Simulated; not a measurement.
Ru(C5H4Et)2 (C₁₄H₁₈Ru), relaxed as a singlet with RKS r2SCAN-D4/def2-SVP, starting from the GFN2-xTB geometry. Force threshold 0.03 eV/Å.

In the def2 sets Ru takes a core potential; there is no spin–orbit coupling. Another isomer (singlet) lies 0.30 eV lower at PBE0-D4/def2-TZVP; other spin states weren't run for this one.

Start:

Cartesian coordinates in Å:
```
C 0.449 1.017 -1.927
C -0.217 2.162 -2.635
C 0.534 2.487 -3.930
C 0.232 -0.369 -2.191
C 1.221 -1.119 -1.492
C 2.053 -0.202 -0.792
C 1.576 1.113 -1.058
C -0.444 -1.016 1.928
C 0.263 -2.107 2.679
C -0.483 -2.416 3.980
C -1.563 -1.188 1.060
C -2.093 0.096 0.748
C -1.303 1.070 1.419
C -0.287 0.386 2.145
Ru -0.016 -0.022 -0.016
H -1.252 1.903 -2.871
H -0.225 3.045 -1.991
H 0.540 1.622 -4.589
H 1.564 2.757 -3.711
H 0.058 3.317 -4.447
H -0.467 -0.766 -2.915
H 1.399 -2.181 -1.598
H 2.971 -0.450 -0.274
H 2.072 2.033 -0.776
H 0.311 -3.011 2.066
H 1.285 -1.798 2.912
H -1.499 -2.737 3.766
H -0.529 -1.530 4.608
H 0.024 -3.206 4.530
H -2.019 -2.138 0.807
H -3.018 0.287 0.219
H -1.527 2.127 1.488
H 0.393 0.836 2.857
```

| step | energy (eV) | largest force component (eV/Å) | SCF passes |
| --- | --- | --- | --- |
| 1 | -17377.7074 | 0.538 | 23 |
| 2 | -17377.9740 | 0.435 | 21 |
| 3 | -17378.0080 | 0.093 | 21 |
| 4 | -17378.0130 | 0.069 | 21 |
| 5 | -17378.0178 | 0.029 | 22 |

Force components are those of the run's own axes.

End:

```csv
atom,x (Å),y (Å),z (Å)
C1,0.494,0.956,-1.891
C2,-0.209,2.105,-2.550
C3,0.458,2.513,-3.867
C4,0.253,-0.443,-2.133
C5,1.203,-1.208,-1.376
C6,2.044,-0.287,-0.665
C7,1.609,1.043,-0.985
C8,-0.490,-0.953,1.893
C9,0.262,-2.042,2.597
C10,-0.395,-2.437,3.923
C11,-1.598,-1.127,0.990
C12,-2.094,0.168,0.619
C13,-1.299,1.154,1.294
C14,-0.315,0.464,2.080
Ru15,-0.020,-0.024,-0.017
H16,-1.262,1.829,-2.732
H17,-0.229,2.963,-1.856
H18,0.467,1.674,-4.581
H19,1.505,2.815,-3.701
H20,-0.069,3.357,-4.339
H21,-0.524,-0.848,-2.783
H22,1.278,-2.296,-1.351
H23,2.870,-0.552,-0.004
H24,2.047,1.969,-0.608
H25,0.330,-2.922,1.934
H26,1.299,-1.709,2.775
H27,-1.425,-2.794,3.761
H28,-0.450,-1.575,4.607
H29,0.168,-3.238,4.427
H30,-1.991,-2.086,0.649
H31,-2.930,0.368,-0.052
H32,-1.425,2.235,1.227
H33,0.440,0.929,2.716
```

By distances, no bond broke or formed. The bond that changes most is C8–Ru15, from 2.23 to 2.18 Å (atoms count from 1).

No frequencies were taken in this run, so the end may be a saddle point.

It took 20 s on 2 threads of AMD EPYC 7R13 on a shared host and a share (18 GiB) of an NVIDIA H100 80GB HBM3, peak host memory 1 GiB.
